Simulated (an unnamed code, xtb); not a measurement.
One start, two levels: C2H9NSi2 (intended: SMILES N[C@@H]1C[SiH2][SiH2]1), torsions set: H6-N1-C2-Si5 = 0 deg.

```xyz
14

N     -1.8161    -0.7232     0.0843
C     -0.5674    -0.3376    -0.5723
C      0.6571    -1.1065    -0.0205
Si     1.6491     0.3269     0.6652
Si    -0.0825     1.4190    -0.1219
H     -2.1441     0.0878     0.6573
H     -2.5504    -0.9090    -0.6379
H     -0.6547    -0.4461    -1.6751
H      1.2160    -1.6112    -0.8365
H      0.3940    -1.8240     0.7858
H      2.8825     0.5742    -0.0959
H      1.7048     0.3208     2.1343
H     -0.9276     1.9943     0.9351
H      0.2394     2.2346    -1.3019
```
Charge 0, spin multiplicity 1.

With GFN2-xTB as run in xtb the first stationary point (minimum) lies 0.69 eV below the start; the intended bonds are there; point group C1.

**Question.** What does PBE0/def2-TZVP, restricted as run in the unnamed code give from the same start?

**Answer.** The same connectivity: the first stationary point (minimum) lies 0.69 eV below the start; the intended bonds are there; point group C1.
Bonds (Å): N1–C2 1.454, N1–H6 1.013, N1–H7 1.013, C2–C3 1.547, C2–Si5 1.937, C2–H8 1.097, C3–Si4 1.906, C3–H9 1.092, C3–H10 1.097, Si4–Si5 2.322, Si4–H11 1.489, Si4–H12 1.487, Si5–H13 1.493, Si5–H14 1.490; angles (°): C2–N1–H6 110.5, C2–N1–H7 111.0, H6–N1–H7 106.9, N1–C2–C3 113.1, N1–C2–Si5 124.6, N1–C2–H8 107.3, C3–C2–Si5 97.3, C3–C2–H8 107.3, Si5–C2–H8 105.9, C2–C3–Si4 99.3, C2–C3–H9 113.6, C2–C3–H10 109.2, Si4–C3–H9 119.7, Si4–C3–H10 107.1 (the first ones only). PBE0: Another start of this set ends 0.047 eV lower at this level (same bonds; that end against this one: another conformation, C–C–N–H torsions 58/62° against 70/172°; C1). Bonds are judged by distance (1.2 times the sum of covalent radii, 1.32 for bridging hydrogen, 1.5 where pieces are held stiffly; atoms across a flat four-ring of two O, N, S or halogen bridges, and doubly bridged s-block atoms, are not joined).
